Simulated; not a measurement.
Charge is removed step by step from the 6s1/2 level of Lr+, starting from [Rn] 5f14 7s2. Method: Dirac Kohn-Sham, PBEsol, spin-unpolarised, spherical densities, finite nucleus; Fermi nuclear charge, rms radius 5.95 fm (estimated from 0.836 A^(1/3) + 0.57 fm); computed with a radial shooting solver on a logarithmic mesh with Libxc functionals.

[
 {"removed (e)": "0", "E - E(0) (eV)": "0.000", "eigenvalue (eV)": "-78.213", "E minus straight line (eV)": "0.000"},
 {"removed (e)": "0.125", "E - E(0) (eV)": "9.884", "eigenvalue (eV)": "-79.940", "E minus straight line (eV)": "-0.777"},
 {"removed (e)": "0.25", "E - E(0) (eV)": "19.986", "eigenvalue (eV)": "-81.687", "E minus straight line (eV)": "-1.337"},
 {"removed (e)": "0.375", "E - E(0) (eV)": "30.307", "eigenvalue (eV)": "-83.455", "E minus straight line (eV)": "-1.677"},
 {"removed (e)": "0.5", "E - E(0) (eV)": "40.850", "eigenvalue (eV)": "-85.242", "E minus straight line (eV)": "-1.795"},
 {"removed (e)": "0.625", "E - E(0) (eV)": "51.618", "eigenvalue (eV)": "-87.047", "E minus straight line (eV)": "-1.688"},
 {"removed (e)": "0.75", "E - E(0) (eV)": "62.613", "eigenvalue (eV)": "-88.869", "E minus straight line (eV)": "-1.355"},
 {"removed (e)": "0.875", "E - E(0) (eV)": "73.836", "eigenvalue (eV)": "-90.707", "E minus straight line (eV)": "-0.793"},
 {"removed (e)": "1", "E - E(0) (eV)": "85.290", "eigenvalue (eV)": "-92.562", "E minus straight line (eV)": "0.000"}
]

Removing the whole electron costs 85.290 eV by Delta-SCF, against 78.213 eV from minus the eigenvalue at the starting occupation. Slater's transition state (half an electron removed) gives 85.242 eV. Integrating minus the eigenvalue over the occupation (Janak's theorem) gives 85.290 eV. The mean slope of the eigenvalue, de/dn, is 14.3 eV per electron.

Time and hardware: 9 timed runs behind this needed 0.2 to 0.21 s of wall time each (median 0.2 s), on one thread (processor not recorded).
